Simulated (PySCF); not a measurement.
Here is a job for PySCF.
```python
from pyscf import gto, scf, mcscf
import numpy

mol = gto.Mole()
mol.atom = '''
    C    -0.362800    0.003500    0.012300
    O     0.915700   -0.432400   -0.377700
    H    -0.512000   -0.093500    1.093700
    H    -1.078000   -0.636800   -0.500100
    H    -0.543600    1.043500   -0.280000
    H     1.580800    0.115800    0.051900
'''
mol.basis = 'def2-svp'
mol.charge = 0
mol.spin = 2
mol.verbose = 4
mol.build()

mf = scf.ROHF(mol)
mf.kernel()
mc = mcscf.CASSCF(mf, 4, 4)
mc.kernel()
occ = numpy.linalg.eigvalsh(mc.fcisolver.make_rdm1(mc.ci, mc.ncas, mc.nelecas))[::-1]
ss = mc.fcisolver.spin_square(mc.ci, mc.ncas, mc.nelecas)[0]
print('natural occupations', occ.round(4), ' <S^2>', round(ss, 4))
```

**Question.** What does this run give for the total energy, SCF-reference <S^2>, nuclear repulsion energy, number of basis functions, SCF-reference dipole moment, natural occupations of the active orbitals?

**Answer.** 
| Item | Result |
|---|---|
| total energy | -114.7182 Eh |
| SCF-reference <S^2> | 2.000 |
| nuclear repulsion energy | 40.5214 Eh |
| number of basis functions | 48 |
| SCF-reference dipole moment | 4.24 D |
| natural occupations of the active orbitals | 1.98, 1.00, 1.00, 0.02 |

These values belong to the state on which the SCF converged, which isn't shown to be the lowest.
